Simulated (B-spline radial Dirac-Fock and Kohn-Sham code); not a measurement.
Cf⁷⁰⁺: scattering cross sections and density moments

System: californium as Cf⁷⁰⁺, [Ar] 3d10.

Input of the calculation (task.json; shells as n, l, electrons):

```json
{"items": [{
  "Z": 98,
  "q": 70,
  "cfg": [[1, 0, 2], [2, 0, 2], [2, 1, 6], [3, 0, 2], [3, 1, 6], [3, 2, 10]],
  "A": 251,
  "rrms": 5.8435,
  "do": ["scatter"],
  "s": [0.0, 0.05, 0.1, 0.15, 0.2, 0.25, 0.3, 0.35, 0.4, 0.45, 0.5, 0.6, 0.7, 0.8, 0.9, 1.0, 1.1, 1.2, 1.4, 1.6, 1.8, 2.0, 2.5, 3.0, 3.5, 4.0, 5.0, 6.0],
  "pz": [0, 0.1, 0.2, 0.3, 0.4, 0.5, 0.6, 0.8, 1.0, 1.2, 1.4, 1.6, 1.8, 2.0, 2.5, 3.0, 4.0, 5.0, 7.0, 10.0, 15.0, 20.0, 30.0, 40.0, 60.0, 100.0],
  "hv_scatter": [1000, 2000, 5000, 17479.3, 20000, 50000, 200000, 1000000]
}]}
```

Run with: `python xray_run.py task.json out`

These are calculated numbers from a radial atomic solver; the model is Dirac-Fock orbitals of the configuration average with a finite nucleus.

| Item | Value |
| --- | --- |
| Sum of ⟨r⟩ | 2.717 bohr |
| Sum of ⟨r²⟩ | 0.3668 bohr² |
| Sum of ⟨1/r⟩ | 704.86 per bohr |
| Langevin diamagnetic susceptibility | -0.291 × 10⁻⁶ cm³/mol |
| Lamb shielding (α²/3)Σ⟨1/r⟩ | 12510 ppm |

Coherent scattering is the Thomson cross section weighted by f₀², without anomalous dispersion; incoherent scattering is Klein-Nishina weighted by S. The Lamb formula is the non-relativistic shielding expression. Electron correlation is left out. A dash stands where the photon energy is too low for the impulse approximation behind that column.

```tsv
hν (keV)	coherent (b)	incoherent (b)	incoherent per electron (b)
1	521.2	–	–
2	520.2	–	–
5	513.5	–	–
17.4793	435.4	–	–
20	413.6	–	–
50	190.9	–	–
200	24.20	8.687	0.310
1000	1.317	5.683	0.203
```

Incoherent scattering overtakes coherent scattering between 200 and 1000 keV.
